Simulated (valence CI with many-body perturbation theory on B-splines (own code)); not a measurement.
# Mc: what the settings do

Computed by valence CI with perturbative core correlation (CI+MBPT): five valence electrons over a frozen Dirac-Fock core [Rn] 5f14 6d10, radial functions for each j: 6 s, 6 p, 5 d, 3 f, 1 g, with the one-electron correlation potential Σ1, the two-electron term Σ2, the three-electron term Σ3, Breit, model QED; selected CI, second order for the rest, scaled by the run's own slope (own B-spline code, finite nucleus).

Mean errors against measured p-block spectra of neutral and singly charged atoms are about 60 cm⁻¹ for light ones, 150 cm⁻¹ for heavy ones and 200 to 350 for 6p and 7p shells, the worst levels three or four times that.

The reference run has the lowest level (7s^2 7p1/2^2 7p3/2) J=3/2 and an ionisation energy of 5.28119 eV. Its largest variational space holds 10000 state functions.

Levels are named by their leading jj configuration (3d3/2^4 stands for four electrons in 3d with j = 3/2), which in mixed levels can hold well under half, so a name can repeat and another be missing.

```json
{"Level": "(7s^2 7p1/2^2 8s) J=1/2", "Reference (cm⁻¹)": "16671", "Shift (cm⁻¹)": "-271"}
{"Level": "(7s^2 7p1/2^2 8p1/2) J=1/2", "Reference (cm⁻¹)": "24867", "Shift (cm⁻¹)": "-291"}
{"Level": "(7s^2 7p1/2^2 8p3/2) J=3/2", "Reference (cm⁻¹)": "28509", "Shift (cm⁻¹)": "-289"}
{"Level": "(7s^2 7p1/2^2 7d3/2) J=3/2", "Reference (cm⁻¹)": "29469", "Shift (cm⁻¹)": "-320"}
{"Level": "(7s^2 7p1/2^2 9s) J=1/2", "Reference (cm⁻¹)": "29900", "Shift (cm⁻¹)": "-312"}
{"Level": "(7s^2 7p1/2^2 7d5/2) J=5/2", "Reference (cm⁻¹)": "29935", "Shift (cm⁻¹)": "-320"}
{"Level": "(7s^2 7p1/2^2 9p1/2) J=1/2", "Reference (cm⁻¹)": "32723", "Shift (cm⁻¹)": "-317"}
{"Level": "(7s^2 7p1/2^2 9p3/2) J=3/2", "Reference (cm⁻¹)": "34119", "Shift (cm⁻¹)": "-316"}
```

The ionisation energy moves by -0.04083 eV.

(1) Which of these changes was made?
A. scale of Σ1 1 → 0.9
B. scale of Σ1 1 → 1.1
C. hole-hole ladder in Σ2 on → off

Answers

(1) A. scale of Σ1 1 → 0.9.

Time and hardware: 4 timed runs behind this needed 3.5 to 3.6 min of wall time each, on one thread of Arm Neoverse N1. The hosts were shared with other jobs.
